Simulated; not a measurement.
U XV, 78 electrons, occupied as [Xe] 4f14 5d10. Calculated with a radial shooting solver on a logarithmic mesh with Libxc functionals: scalar-relativistic Kohn-Sham, BLYP, spin-polarised, spherical densities, finite nucleus; Fermi nuclear charge, rms radius 5.8571 fm.

Unscreened Slater integrals over Kohn-Sham orbitals (hartree). They are taken over the spin-up orbitals.

| integral | value |
|---|---|
| F0(5d,5d) | 1.0649 |
| F2(5d,5d) | 0.56897 |
| F4(5d,5d) | 0.39022 |
| F0(5d,5p) | 1.1308 |
| F2(5d,5p) | 0.59669 |
| G1(5d,5p) | 0.74591 |
| G3(5d,5p) | 0.47284 |
| F0(5d,5s) | 1.1775 |
| G2(5d,5s) | 0.52773 |
| F0(5d,4f) | 1.3406 |
| F2(5d,4f) | 0.37363 |
| F4(5d,4f) | 0.18371 |
| G1(5d,4f) | 0.10729 |
| G3(5d,4f) | 0.11290 |
| G5(5d,4f) | 0.094471 |
| F0(5p,5p) | 1.2153 |
| F2(5p,5p) | 0.65760 |
| F0(5p,5s) | 1.2779 |
| G1(5p,5s) | 0.84937 |
| F0(5p,4f) | 1.4939 |
| F2(5p,4f) | 0.47135 |
| G2(5p,4f) | 0.14716 |
| G4(5p,4f) | 0.13504 |
| F0(5s,5s) | 1.3561 |
| F0(5s,4f) | 1.6338 |
| G3(5s,4f) | 0.19122 |
| F0(4f,4f) | 2.5695 |
| F2(4f,4f) | 1.3252 |
| F4(4f,4f) | 0.85571 |
| F6(4f,4f) | 0.62309 |

Timing: the calculation behind this took 0.25 s of wall time on one thread (processor not recorded).
